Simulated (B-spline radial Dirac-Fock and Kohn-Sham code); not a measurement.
**Atomic SCF run for Lr⁴⁺**

ΔSCF core binding energies without Breit or QED terms, calculated with a radial atomic solver. Keys: rel is the Hamiltonian (dirac, or spin-free x2c and nr, where L3 and M5 stand for the whole 2p and 3d shells), method is hf or an exchange,correlation pair (spin-unpolarised, also for the hole states), nuc the nuclear model, radius_factor scales its radius, rmax is the box in bohr, h the logarithmic mesh step, order the B-spline order, points the quadrature points per cell, c_factor scales the speed of light, and damp, ndamp, maxit and tol steer the iteration. The run stops when the commutator error falls below 10·tol·max(1, Z/10), or the numerical noise floor, and the energy has settled to about 1e-8 Ha; the virial ratio is −V/T.

Input (task.json):

```json
{"items": [{"Z": 103, "q": 4, "cfg": [[1, 0, 2], [2, 0, 2], [2, 1, 6], [3, 0, 2], [3, 1, 6], [3, 2, 10], [4, 0, 2], [4, 1, 6], [4, 2, 10], [4, 3, 14], [5, 0, 2], [5, 1, 6], [5, 2, 10], [5, 3, 13], [6, 0, 2], [6, 1, 6]], "A": 266, "rrms": 5.9465, "do": "settings", "holes": ["K", "L3", "M5"],
  "settings": [{"rel": "dirac", "method": "hf", "nuc": "fermi", "radius_factor": 1.0, "rmax": 45.0, "h": 0.3, "order": 8, "points": 10, "c_factor": 0.9, "maxit": 60, "damp": 0.5, "ndamp": 3, "tol": 1e-08}]}]}
```

Command: `python xray2_run.py task.json out`

Ground-state iterations:

```
iter   energy (Ha)        error
   1   -39274.76666094  8.86e+00
   2   -39288.03603711  4.66e-01
   3   -39290.16957329  2.12e-01
   4   -39290.33032697  8.67e-02
   5   -39290.35142464  2.29e-02
   6   -39290.35349470  1.76e-03
   7   -39290.35352470  7.04e-04
   8   -39290.35353193  2.49e-04
   9   -39290.35353282  8.65e-06
  10   -39290.35353282  8.46e-07
```

The ground state converged in 10 iterations, with total energy -39290.35353 Ha, virial ratio 1.67648 and highest orbital energy -59.79 eV. ΔSCF binding energies: K (1s) 164336.6 eV, L3 (2p3/2) 22529.5 eV, M5 (3d5/2) 4892.1 eV.
